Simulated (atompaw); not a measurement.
**How hard is this radium PAW (atompaw) potential?**

```json
{
 "Element": "radium (Ra)",
 "Generator": "atompaw 4.2.0.5",
 "Type": "PAW",
 "Functional": "PBEsol",
 "Relativity": "scalar-relativistic",
 "Frozen core": "[Xe] 4f14 5d10",
 "Valence charge": "10",
 "Reference configuration": "6s2 6p6 6d0 7s1 7p0 (charge +1)",
 "Partial waves": "6s (bound); 7s (bound); 6p (bound); 7p (bound, empty); 6d (bound, empty); 6d channel at 3.8 Ry",
 "Local potential": "bessel scheme, radius 2.05 bohr",
 "Core correction": "smooth core density matched at 1.60 bohr",
 "Augmentation charge": "besselshape compensation charge, radius 2.30 bohr; PAW radius 3.00 bohr; waves and projectors: bloechl"
}
```

The pseudo-atom Hamiltonian at the reference potential is diagonalised in spherical Bessel functions j_l(qr) that vanish at 20 bohr, with q² up to the cutoff. All-electron valence levels (Ry): 6s -2.9934, 7s -0.5669, 6p -1.6345, 7p -0.3392, 6d -0.4509.

Question: How do the lowest levels (Ry) of each channel move with the cutoff, and are there ghosts?

Answer:

```csv
cutoff (Ry),s #1,s #2,p #1,p #2,d #1,f #1,f #2,Σ f·Δε (mRy)
8,-2.9925,-0.5667,-1.6261,-0.3380,-0.4499,-0.0951,-0.0011,52.2
10,-2.9933,-0.5667,-1.6331,-0.3390,-0.4507,-0.0954,-0.0016,8.9
12,-2.9933,-0.5668,-1.6343,-0.3392,-0.4508,-0.0955,-0.0019,1.3
15,-2.9934,-0.5669,-1.6344,-0.3392,-0.4508,-0.0955,-0.0020,0.6
18,-2.9934,-0.5669,-1.6344,-0.3392,-0.4508,-0.0955,-0.0020,0.3
21,-2.9934,-0.5669,-1.6345,-0.3392,-0.4508,-0.0955,-0.0020,0.1
400,-2.9934,-0.5669,-1.6345,-0.3392,-0.4509,-0.0955,-0.0020,0.0
```

Result: no extra level below or beside the all-electron valence levels (s, p, d, f tested); 10 mRy is reached at 10 Ry and 1 mRy at 15 Ry.

Time and hardware: the atompaw run behind this needed 17 s of wall time on one thread (processor not recorded).
